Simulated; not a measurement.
Starting geometry of a relaxation: ZrBr3 (intended: SMILES [Br][Zr]([Br])[Br]), all coordinates scaled by 1.25.

```xyz
4

Zr    -0.4128     0.4079     0.8421
Br    -2.1040    -1.8381    -0.5344
Br     0.1360     2.3757    -1.5286
Br     2.3808    -0.9455     1.2209
```
Charge 0, spin multiplicity 2.

Question: Describe the outcome of relaxing it with PBE/def2-TZVP with def2 ECPs, unrestricted as run.

Answer: After 8 energy evaluations the energy has fallen by 4.42 eV and the intended bonds are there. The end point (D3h): minimum.

Final geometry:
Bonds (Å): Zr1–Br2 2.488, Zr1–Br3 2.488, Zr1–Br4 2.488; angles (°): Br2–Zr1–Br3 120.0, Br2–Zr1–Br4 120.0, Br3–Zr1–Br4 120.0.

At the end point <S²> = 0.75. Spin–orbit coupling is left out, which matters for heavy atoms. The multiplicity was held at 2; other spin states were not compared, and one may lie lower. Bonds are judged by distance (1.2 times the sum of covalent radii, 1.32 for bridging hydrogen, 1.5 where pieces are held stiffly; atoms across a flat four-ring of two O, N, S or halogen bridges, and doubly bridged s-block atoms, are not joined).
